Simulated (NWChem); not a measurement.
System: C2H6BN; SMILES of its parts B.C(#N)C

Here is an NWChem input.

```
start job
memory heap 200 mb stack 900 mb global 1100 mb
geometry units angstroms noautosym nocenter noautoz
  B      1.927880     0.131022     0.887045
  H      2.391714    -1.010945     0.864996
  H      2.581824     0.915008     0.196048
  H      1.762877     0.545860     2.035982
  C     -1.819027    -0.123375    -0.836927
  C     -0.505009    -0.027172    -0.231239
  N      0.552194     0.044447     0.255928
  H     -2.131616    -1.184678    -0.910742
  H     -1.808240     0.312985    -1.856257
  H     -2.566718     0.423009    -0.227228
end
basis spherical
  * library 6-31+g*
end
dft
  xc xwpbe 0.80 cpbe96 1.0 hfexch 1.00
  cam 0.2 cam_alpha 0.2 cam_beta 0.8
  iterations 150
end
tddft
  nroots 6
  notriplet
end
task tddft energy
```

Structure relaxed at the PBE-D3(BJ)/def2-SVP level.

Vertical excitations in the gas phase.

Predict the main results of this run. (LRC-wPBEh/6-31+G* (spherical d), full TDDFT.) Quantities: lowest excitation, singlet (eV); oscillator strength of that lowest state; orbital gap (eV).


```json
{
  "lowest excitation, singlet (eV)": "5.77",
  "oscillator_strength_of_that_lowest_state": "0.000",
  "orbital gap (eV)": "10.23"
}
```
